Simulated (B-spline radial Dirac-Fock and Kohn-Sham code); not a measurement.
**Energy-loss ionisation edge L2 (2p1/2) of Ba**

System: the Ba atom in the configuration 1s2 2s2 2p6 3s2 3p6 3d10 4s2 4p6 4d10 5s2 5p6 6s2. Level of theory: the first Born approximation with generalised oscillator strengths from a Dirac-Hartree-Slater potential (longitudinal and transverse terms; continuum final states only, so no white lines or fine structure); a radial B-spline solver. The edge is taken at 5624.0 eV (tabulated value).

Edge shape dσ/dE in barn per eV:

| E − edge (eV) | 120 kV, 5 mrad | 120 kV, 20 mrad | 200 kV, 20 mrad |
| --- | --- | --- | --- |
| 1 | 0.00176 | 0.0231 | 0.0347 |
| 3 | 0.00174 | 0.0229 | 0.0344 |
| 6 | 0.00175 | 0.0230 | 0.0346 |
| 10 | 0.00176 | 0.0232 | 0.0350 |
| 15 | 0.00176 | 0.0232 | 0.0349 |
| 20 | 0.00174 | 0.0230 | 0.0346 |
| 30 | 0.00171 | 0.0226 | 0.0340 |
| 40 | 0.00171 | 0.0226 | 0.0340 |
| 50 | 0.00171 | 0.0225 | 0.0340 |
| 65 | 0.00169 | 0.0223 | 0.0336 |
| 80 | 0.00166 | 0.0220 | 0.0333 |
| 100 | 0.00164 | 0.0217 | 0.0329 |
| 125 | 0.00161 | 0.0213 | 0.0323 |
| 150 | 0.00157 | 0.0209 | 0.0317 |
| 200 | 0.00150 | 0.0200 | 0.0305 |
| 250 | 0.00143 | 0.0192 | 0.0293 |
| 300 | 0.00137 | 0.0184 | 0.0281 |

For the first setting the maximum lies 10 eV above the edge. The intensity 300 eV above the edge is 78 % of the maximum.

Values without a named source are computed, but for edge energies of neutral atoms, which are taken from tables.
